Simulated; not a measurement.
Reactions of C$_{2}$H$_{6}$BN, SMILES `BCC=N`.

Isolated molecules relaxed with PBE0-D4/def2-TZVP; ΔE leaves out vibrations. CCSD(T)/CBS adds triple-zeta CCSD(T) − MP2 to the extrapolated MP2 energy (def2 sets, frozen cores). This one scheme is used for every species. Scalar relativity is left out up to krypton. One conformer a species, not always the lowest.

Problem. Order these by ΔE at CCSD(T)/CBS, lowest first. (Estimate.)
A. `BCC=N` + `COCO` → `BCOC` + `N=CCO`
B. `BCC=N` + `F[SiH3]` → `N=C[SiH2]F` + `BC`
C. `BCC=N` + `N=C([SiH3])S` → `BSC(=N)[SiH3]` + `CC=N`
D. `BCC=N` + CH₃OH → `COCC=N` + BH₃
E. `BCC=N` + `[SiH3]N[SiH2]Cl` → `BN([SiH3])[SiH2]Cl` + `CC=N`
F. `BCC=N` + `C[CH2][Zn][SH]` → `[BH2][Zn][CH2]C` + `N=CCS`
G. `BCC=N` + `BN([SiH3])CC=C` → `BN(B)CC=C` + `N=CC[SiH3]`

Solution. E (-118.3 kJ/mol), C (-95.6 kJ/mol), G (-56.2 kJ/mol), B (-11.6 kJ/mol), A (+31.6 kJ/mol), D (+88.8 kJ/mol), F (+190.2 kJ/mol).

Largest T1 diagnostic: 0.015, for `BSC(=N)[SiH3]`.

Wall times of runs on species here: PBE0-D4/def2-TZVP vibrational analysis (17 runs), 3.5 s to 7.7 min each. They ran on 2 to 4 threads of various AMD EPYC and Arm Neoverse processors (where recorded). Some shared hosts; development build.
